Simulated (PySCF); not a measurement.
Geometry (Å), atoms numbered from 1 in this order:
```xyz
25

Ga    0.1058    0.0425   -0.3148
O    -0.0099   -0.0400    1.9213
H    -0.2876   -0.9261    2.1855
H    -0.7277    0.5459    2.1926
C     2.0849    0.0514   -0.5030
C     2.7816   -1.1898    0.0453
H     2.4717    0.9593   -0.0083
H     2.3219    0.1798   -1.5749
H     3.8782   -1.1574   -0.0792
H     2.5908   -1.3179    1.1243
H     2.4306   -2.1101   -0.4504
C    -0.9123    1.7563   -0.4603
C    -0.1820    2.9847    0.0774
H    -1.8961    1.6433    0.0327
H    -1.1559    1.9029   -1.5284
H    -0.7642    3.9165   -0.0314
H     0.0630    2.8884    1.1497
H     0.7780    3.1422   -0.4404
C    -0.9113   -1.6605   -0.5764
C    -2.3411   -1.6390   -0.0434
H    -0.3428   -2.4966   -0.1285
H    -0.9208   -1.8798   -1.6592
H    -2.8776   -2.5925   -0.1906
H    -2.3787   -1.4285    1.0415
H    -2.9425   -0.8511   -0.5255
```

Geometry: PBE0-D3(BJ)/def2-SVP; GIAO absolute shieldings from PySCF 2.14.0 with density-fitted response routines, gas phase, non-relativistic, averaged over equivalent atoms.

At PBE0/pcSseg-1 (pcSseg-2 on Ga) (267 basis functions):
```csv
atoms,σ (ppm)
Ga1,1259.9
O2,310.7
H3/H4,29.45
H9/H10/H11/H16/H17/H18/H23/H24/H25,30.19
H7/H8/H14/H15/H21/H22,31.01
C6/C13/C20,171.8
C5/C12/C19,181.1
```

What do these become at PBE/pcSseg-1 (pcSseg-2 on Ga)?

## Answers


| atoms | σ at PBE/pcSseg-1 (pcSseg-2 on Ga) | change |
| --- | --- | --- |
| Ga1 | 1178.2 | -81.7 |
| O2 | 305.9 | -4.8 |
| H3/H4 | 29.64 | +0.19 |
| H9/H10/H11/H16/H17/H18/H23/H24/H25 | 30.06 | -0.13 |
| H7/H8/H14/H15/H21/H22 | 30.77 | -0.24 |
| C6/C13/C20 | 166.8 | -5.0 |
| C5/C12/C19 | 174.0 | -7.1 |

The largest change is at Ga1 (Ga bonded to 3 C, O). Cost: 267 basis functions.

Relativistic effects, spin–orbit coupling among them, are left out; they matter for Ga and for the light atoms bonded to it.

Wall times with 25 atoms in the input: PBE/pcSseg-1 Ga:pcSseg-2 NMR shielding, 36 s; PBE0/pcSseg-1 Ga:pcSseg-2 NMR shielding, 40 s. They ran on 2 threads of Intel Xeon 6975P-C. Each time covers all that its run computed. The hosts were shared with other jobs, which can slow a run.
